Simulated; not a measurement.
Reaction (redistribution): `C#CBF` + `CC[O][SnH3]` → `CCOBF` + `C#[C][SnH3]`

Program: an electronic-structure code. Geometries: PBE0-D4/def2-TZVP. ΔE: electronic, gas phase. CCSD(T)/CBS is the MP2 limit (def2-TZVPP, def2-QZVPP) plus CCSD(T) − MP2 in def2-TZVPP, frozen cores. Functionals use def2-TZVPP. B3LYP here is the variant with VWN-RPA as its local correlation; programs differ in this. Elements past krypton have def2 core potentials. For Sn outer-core shells are correlated without core-valence functions, which leaves a few kJ/mol of doubt a bond. Each species was taken in one conformer, which may not be the lowest.

Q: Is it downhill or uphill in electronic energy at CCSD(T)/CBS, and by how much? (Estimate.)

A: the program gave: Downhill: ΔE = -106.3 kJ/mol.

Q: What do these levels give: LDA (SPW92), revPBE-D4, r2SCAN0-D4, B2PLYP, PBE0, B3LYP, RPA@PBE/def2-TZVPP, CCSD(T)/def2-SVP, HF/def2-TZVPP, CCSD/def2-TZVPP, SCS-MP2/def2-QZVPP, MP2/CBS(def2)? (Estimate.)

A: the program gave: LDA (SPW92) -112.5, revPBE-D4 -94.3, r2SCAN0-D4 -111.1, B2PLYP -107.3, PBE0 -108.7, B3LYP -103.6, RPA@PBE/def2-TZVPP -112.8, CCSD(T)/def2-SVP -121.2, HF/def2-TZVPP -116.6, CCSD/def2-TZVPP -117.1, SCS-MP2/def2-QZVPP -108.2, MP2/CBS(def2) -106.0 kJ/mol.

Largest T1 diagnostic among the species: 0.015.

Leaving LDA and LC-ωPBE aside and taking each functional with its dispersion term where it has one, the values, not all of them listed here, spread over 21.3 kJ/mol, from PBE-QIDH to BLYP-D4. LDA lies −12.4 kJ/mol from PBE without D4. From PBE to PBE0 (25 % exact exchange), in def2-TZVPP and without D4, ΔE moves by −8.6 kJ/mol.

Wall times of runs on species here (6 to 12 atoms): revPBE-D4/def2-TZVPP single point (4 runs), 1.1 to 2.5 s each on 2 to 4 threads; LC-wPBE/def2-TZVPP single point (2 runs), 1.5 to 2.7 s each on 2 to 4 threads; CCSD(T)/def2-QZVPP single point, 14 s on one NVIDIA H100 GPU, with 2 threads; PBE0-D4/def2-TZVP vibrational analysis (4 runs), 37 s to 2.9 min each on 2 to 4 threads. The processor was Arm Neoverse V1 (where recorded). Some hosts and some GPUs were shared with other jobs. The program was a development build.
